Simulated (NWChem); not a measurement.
```tsv
	SMILES	formula	geometry optimised at
A	[F][Be][SeH]	BeHSeF	B3LYP/6-31G* (spherical d)
B	C1C(=CF)CO1	C4H5FO	B3LYP/6-31G* (spherical d)
C	[GeH3][O][GeH3]	Ge2H6O	B3LYP/6-31G* (spherical d)
D	BrC(C)=C	C3H5Br	PBE0/def2-SVP
```

### Question
Rank by dipole moment, lowest first, as NWChem gives it at TPSSh/6-31G*. Flexible species stand in one conformer each, which need not be the lowest.

### Answer
A (0.67 D), C (1.11 D), B (1.48 D), D (1.79 D)
